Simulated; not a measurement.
Program: an electronic-structure code. Geometries: PBE0-D4/def2-TZVP. ΔE: electronic, gas phase. CCSD(T)/CBS adds triple-zeta CCSD(T) − MP2 to the extrapolated MP2 energy (def2 sets, frozen cores). This one scheme is used for every species. Functionals use def2-TZVPP. Each species was taken in one conformer, which may not be the lowest.

`C#C[SiH2]C[SiH3]` + NH₃ → `C#C[SiH2]CN` + SiH₄  (substitution at a C–Si bond)

```tsv
level	ΔE (eV)
PBE-D4	0.96
r2SCAN	1.01
SCS-MP2/def2-QZVPP	1.01
HF/CBS(def2)	0.90
```

Q: What does CCSD(T)/CBS give? (Estimate.)

A: the program gave: +1.03 eV. The listed levels differ from it by -0.07, -0.02, -0.02, -0.13 eV.

Largest T1 diagnostic among the species: 0.012.

In def2-TZVPP, CCSD(T) changes the Hartree–Fock value by +0.10 eV (the triples alone add +0.01 eV) and MP2 changes it by +0.16 eV. The D4 term adds +0.03 eV with B3LYP and +0.02 eV with PBE0; it sums over pairs of atoms, weighted by their polarisabilities, and B3LYP, whose exchange is more repulsive, gets the larger term.

B3LYP here is the variant with VWN-RPA as its local correlation; programs differ in this.

CCSD(T)/CBS has its own doubt, a few kJ/mol and more with outer-core shells, so smaller differences from it don't rank the levels.

Wall times of runs on species here (4 to 13 atoms): PBE0-D4/def2-TZVPP single point (4 runs), 0.45 to 3.7 s each on 2 to 4 threads; MP2/def2-QZVPP single point (2 runs), 14 to 31 s each on 4 threads. They ran on various AMD EPYC, Arm Neoverse and Intel Xeon processors (where recorded). Some hosts were shared, and the program was a development build.
